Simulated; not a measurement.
Initial-state core-level shifts of neutral uranium when its valence configuration changes from [Rn] 5f3 6d1 7s2. All-electron calculation, scalar-relativistic Kohn-Sham, BLYP, spin-polarised, spherical densities, finite nucleus; open shells are filled with parallel spins first (spin-orbit coupling, left out, can overturn this in heavy ions); Fermi nuclear charge, rms radius 5.8571 fm. Program: a radial shooting solver on a logarithmic mesh with Libxc functionals. Shifts are changes of the shell-averaged eigenvalues in eV (positive: less bound); the change of the density at the nucleus, which sets a Mossbauer isomer shift, is in e/bohr^3, on a base of 6.769e+06.

valence	2s	3d	4f	5d	density at nucleus
5f4 6d1 7s1	+4.417	+4.635	+4.632	+4.362	-220.2
5f3 6d0.5 7s2 7p0.5	-1.234	-1.222	-1.218	-1.233	+25.5
5f3 6d3	+1.620	+1.587	+1.577	+1.646	-288.5
5f4 7s2	+3.898	+4.146	+4.146	+3.816	-97.8
5f4.5 6d1 7p0.5	+5.194	+5.498	+5.498	+5.146	-373.0
5f2.5 6d1 7s0.5 7p2	-5.321	-5.464	-5.453	-5.222	-151.3
5f3 7s2 7p1	-2.487	-2.462	-2.453	-2.480	+52.1
5f4.5 6d0.5 7p1	+4.640	+4.968	+4.968	+4.576	-378.4

Timing: 9 timed runs behind this needed 0.35 to 0.58 s of wall time each (median 0.36 s), on one thread (processor not recorded).
